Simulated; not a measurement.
Isoelectronic series with 16 electrons, each ion in its NIST ground configuration. Method: scalar-relativistic Kohn-Sham, PBE, spin-polarised, spherical densities, point nucleus; open shells are filled with parallel spins first (spin-orbit coupling, left out, can overturn this in heavy ions); computed with a radial shooting solver on a logarithmic mesh with Libxc functionals. Total energies (hartree) and orbital eigenvalues (hartree):

| ion | configuration | E (hartree) | 3p down | 3p up | 3s down | 3s up |
|---|---|---|---|---|---|---|
| Fm84+ | [Ne] 3s2 3p4 | -25067.4712 | -460.2730 | -461.4155 | -517.5556 | -518.7135 |
| Md85+ | [Ne] 3s2 3p4 | -25680.3004 | -471.4794 | -472.6366 | -531.6631 | -532.8361 |
| No86+ | [Ne] 3s2 3p4 | -26304.9866 | -482.8445 | -484.0165 | -546.0830 | -547.2711 |
| Lr87+ | [Ne] 3s2 3p4 | -26941.8849 | -494.3695 | -495.5564 | -560.8257 | -562.0289 |
| Rf88+ | [Ne] 3s2 3p4 | -27591.3754 | -506.0555 | -507.2576 | -575.9025 | -577.1209 |
| Db89+ | [Ne] 3s2 3p4 | -28253.8653 | -517.9039 | -519.1211 | -591.3254 | -592.5590 |
| Sg90+ | [Ne] 3s2 3p4 | -28929.7922 | -529.9159 | -531.1484 | -607.1074 | -608.3561 |
| Bh91+ | [Ne] 3s2 3p4 | -29619.6271 | -542.0927 | -543.3406 | -623.2623 | -624.5261 |
| Hs92+ | [Ne] 3s2 3p4 | -30323.8790 | -554.4355 | -555.6990 | -639.8053 | -641.0842 |
| Mt93+ | [Ne] 3s2 3p4 | -31043.0986 | -566.9458 | -568.2249 | -656.7526 | -658.0465 |
| Ds94+ | [Ne] 3s2 3p4 | -31777.8837 | -579.6247 | -580.9197 | -674.1220 | -675.4309 |

Run times: 11 timed runs behind this took 0.12 to 0.13 s of wall time each (median 0.12 s), on one thread (processor not recorded).
